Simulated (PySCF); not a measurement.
An excited-state job on `CC(C)(C)OB(O)F`.

Computed with TDDFT CAM-B3LYP/def2-SVPD, vertical, gas phase, core orbitals frozen in the response (PySCF 2.14.0, density-fitted response routines). Geometry: GFN2-xTB. The command runs a driver script over a list of jobs; the input below is this job's line of settings and its coordinates in Å.

Command:
```bash
OMP_NUM_THREADS=1 python probes_run.py task.json out
```

Input:
```
{"job": {"kind": "uv", "xc": "CAM-B3LYP", "basis": "def2-SVPD", "nstates": 8, "ntriplets": 3}, "charge": 0, "multiplicity": 1}
C     -0.675424    -0.857280    -1.170066
C     -0.367351    -0.107826     0.127243
C     -0.886726     1.329033     0.054574
C     -0.983505    -0.837151     1.324003
O      1.049719    -0.104523     0.366133
B      2.010190     0.420654    -0.401913
O      3.304029     0.348442    -0.042120
F      1.758274     1.043965    -1.564207
H     -1.750121    -0.909005    -1.320922
H     -0.223675    -0.346276    -2.015752
H     -0.276210    -1.867683    -1.120102
H     -1.967097     1.326832    -0.060518
H     -0.442129     1.847255    -0.790385
H     -0.628734     1.863717     0.965733
H     -2.063004    -0.884004     1.217274
H     -0.588116    -1.847216     1.386936
H     -0.739705    -0.313618     2.244394
H      3.460825    -0.098999     0.788038
```

Output:
```
coarse grid: 14888 points
cycle   1  E = -433.0520422045  dE =  1.074e+00  |g| = 9.190e-01  |ddm| = 1.336e+01
cycle   2  E = -433.0247297666  dE =  2.731e-02  |g| = 1.053e+00  |ddm| = 3.016e+00
cycle   3  E = -433.2127284059  dE = -1.880e-01  |g| = 6.404e-02  |ddm| = 1.603e+00
cycle   4  E = -433.2134149676  dE = -6.866e-04  |g| = 3.364e-02  |ddm| = 2.490e-01
cycle   5  E = -433.2136453471  dE = -2.304e-04  |g| = 9.126e-03  |ddm| = 1.594e-01
cycle   6  E = -433.2136574004  dE = -1.205e-05  |g| = 3.268e-03  |ddm| = 1.478e-02
cycle   7  E = -433.2136593931  dE = -1.993e-06  |g| = 3.773e-04  |ddm| = 7.366e-03
final grid: 143784 points
cycle   8  E = -433.2983336572  dE = -6.439e-05  |g| = 4.208e-03  |ddm| = 3.924e-01
cycle   9  E = -433.2983345754  dE = -9.183e-07  |g| = 3.995e-03  |ddm| = 6.475e-02
cycle  10  E = -433.2983380142  dE = -3.439e-06  |g| = 4.976e-04  |ddm| = 1.402e-02
cycle  11  E = -433.2983380442  dE = -2.996e-08  |g| = 3.177e-04  |ddm| = 1.509e-03
cycle  12  E = -433.2983380630  dE = -1.879e-08  |g| = 3.961e-05  |ddm| = 1.084e-03
cycle  13  E = -433.2983380633  dE = -3.511e-10  |g| = 1.513e-05  |ddm| = 1.260e-04
converged SCF energy = -433.2983380633

Static polarisability (au): isotropic 69.494, principal 64.517 68.143 75.822

Singlet excitations
state   eV       nm        f      main configurations
  1   7.9126    156.7   0.00123   H->L 0.87
  2   8.4506    146.7   0.03445   H-1->L 0.88
  3   8.8570    140.0   0.07801   H->L+1 0.57, H-2->L 0.23
  4   9.2246    134.4   0.04517   H-1->L+1 0.56, H-3->L 0.30
  5   9.4477    131.2   0.00427   H->L+1 0.33, H-2->L 0.21, H-5->L 0.19
  6   9.5600    129.7   0.01442   H-1->L+1 0.29, H-3->L 0.23, H-6->L 0.19
  7   9.5827    129.4   0.00300   H->L+2 0.77
  8   9.6993    127.8   0.04282   H->L+3 0.59, H->L+6 0.14

Triplet excitations (Tamm-Dancoff, eV): 7.7619 8.3299 8.6375
```

The SCF starts on a coarse grid where the log names one; the energy can jump when the final grid takes over, and dE then counts from the start density on the new grid. H and L stand for HOMO and LUMO; the number after each pair is its weight.

**Question.** Give S1 in cm⁻¹ and kJ/mol.

**Answer.** 7.9126 eV × 8065.54 = 63819 cm⁻¹; × 96.485 = 763.4 kJ/mol.

Summary of the converged run: HOMO -10.15 eV, LUMO 0.67 eV; lowest singlet 7.91 eV; lowest triplet 7.76 eV (Tamm–Dancoff); mean polarisability 69.5 au.

Time: 3.3 min wall, 2.6 min CPU; peak memory 1.1 GiB. Hardware: Intel Xeon at 2.50 GHz, one thread, shared host with 64 logical CPUs at a one-minute load of 56.

One conformer stands for the species.
Labels such as C1 count atoms from 1, the log's own numbers from 0.
